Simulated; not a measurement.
`N[SiH](O)CBr` + `N[SiH](F)S` → `N[Si@H](F)S[Si@@H](N)O` + `CBr`  (ligand exchange at the Si–C bond)

Calculated with an electronic-structure code (gas phase, PBE0-D4/def2-TZVP geometries, no zero-point term in ΔE). CCSD(T)/CBS adds triple-zeta CCSD(T) − MP2 to the extrapolated MP2 energy (def2 sets, frozen cores). Functionals use def2-TZVPP. For Br outer-core shells are correlated without core-valence functions, which leaves a few kJ/mol of doubt a bond. Scalar relativity is left out up to krypton. Each species was taken in one conformer, which may not be the lowest.

```
             level  ΔE (kcal/mol)
            r2SCAN          -20.8
SCS-MP2/def2-QZVPP          -19.3
      HF/CBS(def2)          -17.0
    CCSD/CBS(def2)          -18.5
```

Question: What does CCSD(T)/CBS give? (An estimate is asked.)

Answer: The calculation gave: -19.3 kcal/mol. The listed levels differ from it by -1.5, 0.0, 2.3, 0.8 kcal/mol.

Largest T1 diagnostic among the species: 0.012.

In def2-TZVPP, CCSD(T) changes the Hartree–Fock value by −2.1 kcal/mol (the triples alone add −0.8 kcal/mol) and MP2 changes it by −3.2 kcal/mol. The D4 term adds −1.7 kcal/mol with B3LYP and −1.0 kcal/mol with PBE0; it sums over pairs of atoms, weighted by their polarisabilities, and B3LYP, whose exchange is more repulsive, gets the larger term.

B3LYP here is the variant with VWN-RPA as its local correlation; programs differ in this.

CCSD(T)/CBS has its own doubt, a few kJ/mol and more with outer-core shells, so smaller differences from it don't rank the levels.

Wall times of runs on species here (5 to 14 atoms): PBE0-D4/def2-TZVPP single point (4 runs), 1.7 to 6 s each on 2 threads, plus one NVIDIA H100 GPU for one of the runs; PBE0-D4/def2-TZVP vibrational analysis (2 runs), 26 to 95 s each on 2 threads. They ran on AMD EPYC 7R13 or Arm Neoverse V2 (where recorded). Some hosts and some GPUs were shared, and the program was a development build.
